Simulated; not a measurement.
The numbers below are computed, except where a source is named.
Problem. Coulomb parameter of the 3d shell of the manganese ion Mn+ in the model configuration [Ar] 3d5 4s1, as a second difference U = [E(n + 1) + E(n - 1) - 2 E(n)] / (1)^2 with all orbitals relaxed. "Bare": the charge of the atom changes with n. "Screened": the 4s shell takes up the change at fixed total charge, which measures U(3d,3d) + U(4s,4s) - 2 U(3d,4s). Code: a radial shooting solver on a logarithmic mesh with Libxc functionals. Model: scalar-relativistic Kohn-Sham, SCAN, spin-unpolarised, spherical densities, finite nucleus; meta-GGA in the generalised Kohn-Sham scheme; Fermi nuclear charge, rms radius 3.7057 fm. Estimate both.

Solution. U(bare) = 13.461 eV, U(screened by 4s) = 2.788 eV, against the Slater integral F0(3d,3d) = 21.478 eV with frozen orbitals.

Time and hardware: 5 timed runs behind this took 0.11 to 0.52 s of wall time each (median 0.13 s), on one thread (processor not recorded).
